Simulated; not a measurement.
Charge is removed step by step from the 5p down level of neutral lawrencium, starting from [Kr] 4d10 4f14 5s2 5p(up 3, down 3) 5d10 5f14 6s2 6p6 7s2 7p1. Calculated with a radial shooting solver on a logarithmic mesh with Libxc functionals: scalar-relativistic Kohn-Sham, BLYP, spin-polarised, spherical densities, point nucleus; open shells are filled with parallel spins first (spin-orbit coupling, left out, can overturn this in heavy ions).

removed (e)  E - E(0) (eV)  eigenvalue (eV)  E minus straight line (eV)
0                    0.000          -321.58                       0.000
0.25                80.742          -325.81                      -1.667
0.5                 162.57          -330.24                      -2.252
0.75                245.52          -334.83                      -1.709
1                   329.64          -339.57                       0.000

Removing the whole electron costs 329.64 eV by Delta-SCF, against 321.58 eV from minus the eigenvalue at the starting occupation. Slater's transition state (half an electron removed) gives 330.24 eV. Integrating minus the eigenvalue over the occupation (Janak's theorem) gives 330.35 eV. In this scalar-relativistic scheme the density is built from large components alone, so the theorem holds only approximately. The mean slope of the eigenvalue, de/dn, is 18.0 eV per electron.

Run times: 5 timed runs behind this needed 0.44 to 0.47 s of wall time each (median 0.46 s), on one thread (processor not recorded).
